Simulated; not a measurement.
Species: C₇H₁₃, charge 0, multiplicity 2. It need not be the lowest isomer of its formula. SMILES: C=CC[CH]C(C)C
Geometry from a B3LYP-D3(BJ)/def2-TZVP optimisation:
```xyz
20

C     -1.5051    -1.1618    -0.6071
C     -1.0539     0.2955    -0.3975
C     -2.2610     1.2425    -0.4654
C     -0.3119     0.4587     0.8869
C      1.1739     0.6137     0.9312
C      1.8862    -0.6484     0.5094
C      2.6118    -0.7782    -0.5941
H     -0.6505    -1.8384    -0.6117
H     -2.0351    -1.2702    -1.5569
H     -2.1813    -1.4722     0.1934
H     -0.3726     0.5493    -1.2172
H     -2.9634     1.0267     0.3439
H     -1.9519     2.2845    -0.3711
H     -2.7947     1.1268    -1.4116
H     -0.8603     0.3183     1.8127
H      1.4881     1.4259     0.2641
H      1.4890     0.8857     1.9426
H      1.7454    -1.5064     1.1610
H      2.7652     0.0551    -1.2709
H      3.0816    -1.7168    -0.8591
```
Charge 0, spin multiplicity 2.

Quantity: atomisation energy (electronic, to ground-state atoms), in kcal/mol. Valence correlation only, unless marked. Open shells are spin-unrestricted. No spin-orbit coupling. No relativistic terms. The coupled-cluster limit lacks core correlation, which all-electron functionals hold. CBS marks a two-point X^-3 extrapolation of the correlation energy; Hartree-Fock from the larger set. The bracket is a focal-point correction in the basis named.

| level | program | atomisation energy (kcal/mol) | minus last row |
|---|---|---|---|
| HF/6-31G* | unnamed code | 1466.4 | -464.4 |
| HF/cc-pVTZ | unnamed code | 1466.8 | -464.0 |
| BLYP-D3(BJ)/def2-TZVPD | unnamed code + dftd3 | 1925.0 | -5.8 |
| BLYP/def2-TZVPD | unnamed code | 1903.3 | -27.5 |
| revPBE-D3(BJ)/def2-TZVPD | unnamed code + dftd3 | 1927.0 | -3.8 |
| B3LYP-D3(BJ)/def2-TZVPD | unnamed code + dftd3 | 1937.0 | 6.2 |
| PBE0-D3(BJ)/def2-TZVP | unnamed code + dftd3 | 1950.8 | 20.0 |
| HSE06-D4/def2-TZVPD | unnamed code + dftd4 | 1951.6 | 20.8 |
| CAM-B3LYP-D4/def2-TZVPD | unnamed code + dftd4 | 1941.3 | 10.5 |
| LC-wPBE-D3(BJ)/def2-TZVPD | unnamed code + dftd3 | 1941.4 | 10.6 |
| wB97M-V/def2-TZVPD | unnamed code | 1933.9 | 3.1 |
| B2GP-PLYP/def2-TZVPD | unnamed code | 1905.6 | -25.2 |
| MP2/cc-pVDZ | unnamed code | 1821.2 | -109.6 |
| RI-MP2/cc-pVQZ | unnamed code | 1932.4 | 1.6 |
| SCS-MP2/STO-3G | unnamed code | 1993.0 | 62.2 |
| SCS-MP2/cc-pVDZ | unnamed code | 1809.5 | -121.3 |
| CCSD/STO-3G | unnamed code | 2017.5 | 86.7 |
| CCSD/6-31G | unnamed code | 1688.0 | -242.8 |
| CCSD(T)/6-31G* | unnamed code | 1778.1 | -152.7 |
| CCSD(T)/cc-pVDZ | unnamed code | 1803.7 | -127.1 |
| RI-MP2/CBS(cc-pVTZ,cc-pVQZ)+[CCSD(T)-MP2]/cc-pVTZ | unnamed code | 1930.8 | 0.0 |
